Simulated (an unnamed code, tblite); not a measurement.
Cost and result up the ladder for (H2Al-mu-OMe)2 (C₂H₁₀Al₂O₂) (16 atoms). The state is a singlet with charge 0. Geometry: PBE-D4/def2-SVP.

```
atom   x (Å)   y (Å)   z (Å)
 Al1   0.484  -0.669   1.174
  H2   1.907  -0.246   1.776
  H3  -0.414  -1.814   1.841
  O4   0.435  -0.905  -0.694
  C5   0.476  -2.136  -1.415
 Al6  -0.485   0.668  -1.172
  H7  -1.908   0.243  -1.772
  H8   0.413   1.813  -1.840
  O9  -0.435   0.904   0.696
 C10  -0.475   2.137   1.413
 H11   0.369  -2.992  -0.717
 H12   1.438  -2.233  -1.959
 H13  -0.358  -2.181  -2.147
 H14  -1.474   2.283   1.875
 H15  -0.267   2.987   0.730
 H16   0.295   2.141   2.213
```

The unnamed code on 4 threads of AMD EPYC 9R45 on a shared host; xTB runs through tblite. Times are rough, summed over both states, and most runs start from the orbitals of an earlier one. PBE0-D4/def2-TZVP serves as the yardstick here, not as an exact answer. The other state is a triplet.

The xTB rows come from tblite.

xTB has no spin-polarisation term.

```
                         level  functions  wall time
                      GFN1-xTB         54          -
                      GFN2-xTB         44          -
PBE-D4/def2-TZVP (with forces)        258      3.8 s
             PBE0-D4/def2-TZVP        258      6.4 s
           r2SCAN-D4/def2-TZVP        258       11 s
```

(1) Estimate what each level gives for the vertical triplet (eV).

Answers

(1) 
```csv
level,vertical triplet (eV),difference from PBE0-D4/def2-TZVP (eV)
GFN1-xTB,6.73,0.90
GFN2-xTB,6.23,0.41
PBE-D4/def2-TZVP (with forces),5.03,-0.80
PBE0-D4/def2-TZVP,5.82,0.00
r2SCAN-D4/def2-TZVP,5.43,-0.39
```

Wall time of the runs with 16 atoms in the input: PBE-D4/def2-TZVP single point in the unnamed code (2 runs), 1.3 to 2.5 s each on 4 threads; PBE0-D4/def2-TZVP single point in the unnamed code (2 runs), 1.4 to 5 s each on 4 threads; r2SCAN-D4/def2-TZVP single point in the unnamed code (2 runs), 1.7 to 9 s each on 4 threads. They ran on AMD EPYC 9R45. The times give a sense of scale, and aren't a controlled comparison. The machines were shared, and the unnamed code was a development build.
